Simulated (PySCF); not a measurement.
A species of formula C2H9NO3Si3 has this rotational fingerprint, computed with PBE0/pcSseg-1 in PySCF (dipole) on a GFN2-xTB geometry, gas phase:

```
Rotational constants : A = 2081, B = 576.3, C = 490.8 MHz
Dipole components    : |μa| = 0.27 D, |μb| = 0.03 D, |μc| = 1.38 D
Inertial defect      : -90.07 u·Å²
κ                    : -0.89
```

Problem. Which structure is it? (One computed conformer of each.)
A. `[CH3:1]/[N:2]=[CH:3]/[SiH:4]1[O:5][SiH2:6][O:7][SiH2:8][O:9]1` with N2–C3–Si4–O5 120°
B. `[NH2:1][C:2](=[O:3])[C@@H:4]1[SiH2:5][O:6][Si@@H:7]1[O:8][SiH3:9]` with H–N1–C2–O3 178° and 2°, N1–C2–C4–Si5 -143°, O6–Si7–O8–Si9 -56°

Solution. A. It is C/N=C/[SiH]1O[SiH2]O[SiH2]O1, an asymmetric top. The candidates at the same level (rigid rotor, commonest isotopes):

```tsv
SMILES	A (MHz)	B (MHz)	C (MHz)	μa (D)	μb (D)	μc (D)	Δ (u·Å²)	point group	rotor
C/N=C/[SiH]1O[SiH2]O[SiH2]O1	2081	576.3	490.8	0.27	0.03	1.38	-90.07	–	asymmetric top
NC(=O)[C@@H]1[SiH2]O[Si@@H]1O[SiH3]	1181	1046	714.0	2.67	2.96	2.08	-203.44	C1	asymmetric top
```

`NC(=O)[C@@H]1[SiH2]O[Si@@H]1O[SiH3]` has B 81 % too high. No structure here is proved a minimum.

Cost: of two timed runs behind this (PBE0/pcSseg-1 NMR shielding; inputs of 18 atoms), the shorter took 43 s of wall time and the longer 50 s, on one thread of Arm Neoverse V2. The hosts were shared with other jobs, which can slow a run.
